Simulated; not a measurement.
Total energies of Au(CO)Br (AuCBrO) from the program at PBE0-D4/def2-TZVP, gas phase (1 Eh = 27.2114 eV = 2625.5 kJ/mol). The reference geometry is relaxed at r2SCAN-D4/def2-SVP.

Cartesian coordinates in Å:
```
Au 0.019 0.516 -0.378
C -0.036 -1.014 0.741
O -0.069 -1.934 1.414
Br 0.087 2.432 -1.777
```

| state | geometry | energy (Eh) |
| --- | --- | --- |
| charge 0 singlet | reference | -2822.92269 |
| charge 1 doublet | reference | -2822.55580 |
| charge 1 doublet | relaxed at r2SCAN-D4/def2-SVP | -2822.55848 |
| free Au atom (doublet) | – | -135.70229 |
| free C atom (triplet) | – | -37.80537 |
| free O atom (triplet) | – | -75.01860 |
| free Br atom (doublet) | – | -2573.81189 |

In the def2 sets Au takes a core potential; there is no spin–orbit coupling.

**Question.** Work out the vertical ionisation energy to the doublet.

**Answer.** E(charge 1 doublet) − E(charge 0 singlet) = -2822.55580 − (-2822.92269) = 0.36689 Eh = 9.98 eV. For comparison, −ε of the highest occupied level is 7.80 eV at this level, 2.18 eV less.

**Question.** How much does the charge 1 doublet relax, and what is the adiabatic ionisation energy?

**Answer.** Relaxation: -2822.55580 − (-2822.55848) = 0.00268 Eh = 0.07 eV. Adiabatic ionisation energy: 0.36421 Eh = 9.91 eV, without zero-point energy. 

**Question.** What is the binding energy per atom against free atoms?

**Answer.** Atoms: 1 × (-135.70229) + 1 × (-37.80537) + 1 × (-75.01860) + 1 × (-2573.81189) = -2822.33815 Eh. Binding: -2822.33815 − (-2822.92269) = 0.58454 Eh = 15.91 eV, or 3.98 eV for each of 4 atoms (no zero-point energy, no counterpoise term).

Timing: 3 timed runs behind this (PBE0-D4/def2-TZVP single point; inputs of 4 atoms) took 2.8 to 39 s of wall time each, on 4 threads of Arm Neoverse N1. Launch command: `dft run in.yaml --threads 4 --pin off --events-out ev --progress --plain --max-ram 3916MiB`. The hosts were shared with other jobs. The program was a development build.
